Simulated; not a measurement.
Reaction (cleavage of the B–Si bond): `B[SiH2]C=N` + `Cl[SiH]1N[SiH2]1` → `BN1[SiH2][SiH]1Cl` + `N=C[SiH3]`

Gas-phase electronic energies from the program, PBE0-D4/def2-TZVP geometries. CCSD(T)/CBS is the MP2 limit (def2-TZVPP, def2-QZVPP) plus CCSD(T) − MP2 in def2-TZVPP, frozen cores. Functionals use def2-TZVPP. One conformer a species, not always the lowest.

```csv
level,ΔE (kcal/mol)
ωB97M-V,-33.4
MP2/def2-SVP,-38.5
```

Problem. What does CCSD(T)/CBS give? (An estimate is asked.)

Solution. The calculation gave: -32.5 kcal/mol. The listed levels differ from it by -0.9, -6.0 kcal/mol.

Problem. What do rigid-rotor, harmonic-oscillator terms from PBE0-D4/def2-TZVP frequencies (298.15 K, 1 bar) make of the CCSD(T)/CBS value? (Estimate.)

Solution. Computed: ΔZPE = -0.5 kcal/mol, ΔH = -33.2 kcal/mol, ΔS = -8 J/(mol·K), ΔG = -32.6 kcal/mol.

Largest T1 diagnostic among the species: 0.014.

At CCSD(T), def2-SVP lies −4.7 kcal/mol from the extrapolated value and def2-TZVPP −0.6 kcal/mol. From BLYP to BHLYP (50 % exact exchange), in def2-TZVPP and without D4, ΔE moves by −1.3 kcal/mol. Leaving LDA and LC-ωPBE aside and taking each functional with its dispersion term where it has one, the values, not all of them listed here, spread over 4.0 kcal/mol, from BHLYP-D4 to PBE-D4. LDA lies −1.3 kcal/mol from PBE without D4.

CCSD(T)/CBS has its own doubt, a few kJ/mol and more with outer-core shells, so smaller differences from it don't rank the levels.

Wall-clock times of runs on species here (8 to 10 atoms): CCSD(T)/def2-SVP single point (4 runs), 1 to 3.4 s each; PBE0-D4/def2-TZVPP single point (4 runs), 1.8 to 3.6 s each; MP2/def2-QZVPP single point (4 runs), 11 to 23 s each; PBE0-D4/def2-TZVP vibrational analysis (4 runs), 52 s to 2.4 min each. They ran on 2 to 4 threads of Arm Neoverse V1 or Arm Neoverse V2. The hosts were shared with other jobs. The program was a development build.
